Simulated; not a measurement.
`C#[C][GeH2][GaH2]` + NH₃ → `C#[C][GeH2][NH2]` + `[GaH3]` at 298.15 K and 1 bar (cleavage of the Ge–Ga bond).

Gas-phase electronic energies from the program, PBE0-D4/def2-TZVP geometries. CBS: MP2 limit from def2 TZ/QZ plus the TZ coupled-cluster correction, frozen cores. This one scheme is used for every species. For Ga, Ge outer-core shells are correlated without core-valence functions, which leaves a few kJ/mol of doubt a bond. Scalar relativity is left out up to krypton. Each species was taken in one conformer, which may not be the lowest.

```json
{"species": "`C#[C][GeH2][GaH2]`", "CCSD(T)/CBS energy (Eh)": "-4079.08460", "H − E (kJ/mol)": "147.9", "S (J/(mol·K))": "371.9"}
{"species": "NH₃", "CCSD(T)/CBS energy (Eh)": "-56.50880", "H − E (kJ/mol)": "100.5", "S (J/(mol·K))": "192.4"}
{"species": "`C#[C][GeH2][NH2]`", "CCSD(T)/CBS energy (Eh)": "-2209.87304", "H − E (kJ/mol)": "178.5", "S (J/(mol·K))": "326.6"}
{"species": "`[GaH3]`", "CCSD(T)/CBS energy (Eh)": "-1925.70545", "H − E (kJ/mol)": "59.6", "S (J/(mol·K))": "218.4"}
```

H − E and S are ideal-gas, rigid-rotor, harmonic terms from PBE0-D4/def2-TZVP, for one conformer and one mirror image of each species. 1 Eh = 2625.50 kJ/mol, R = 8.31446 J/(mol·K).

Q: By hand: ΔE, ΔH, ΔS and ΔG.

A: ΔE = (-2209.87304) + (-1925.70545) − (-4079.08460) − (-56.50880) = 0.01491 Eh = 39.1 kJ/mol. Δ(H − E) = 178.5 + 59.6 − 147.9 − 100.5 = -10.3, so ΔH = 28.8 kJ/mol. ΔS = 326.6 + 218.4 − 371.9 − 192.4 = -19.3 J/(mol·K). ΔG = 28.8 − 298.15 × (-19.3)/1000 = 34.6 kJ/mol.

Q: By hand: the equilibrium constant, and the temperature at which ΔG would vanish if ΔH and ΔS stayed fixed.

A: log₁₀ K = −ΔG/(RT ln 10) = -6.1. ΔH and −TΔS have one sign here, so there is no such temperature.

ΔH outweighs TΔS. A doubt of 5 kJ/mol in ΔE shifts log₁₀ K by 0.9 here. Other conformers and mirror images would add mixing entropy, several J/(mol·K) or more a flexible species. Modes under 60 cm⁻¹, often nearly free rotors, make the harmonic entropy too high. These are equilibria of isolated gas molecules and say nothing of rates. Largest T1 diagnostic: 0.013 (customary marks: 0.02 for closed shells, 0.045 for open ones).

Wall times of runs on species here (4 to 9 atoms): PBE0-D4/def2-TZVP relaxation (4 runs), 2.3 to 83 s each; PBE0-D4/def2-TZVP vibrational analysis (4 runs), 7.5 s to 2.3 min each. They ran on 2 to 4 threads of AMD EPYC 7R13 or Arm Neoverse V2 (where recorded). Some hosts were shared, so the times are rough. The program was a development build.
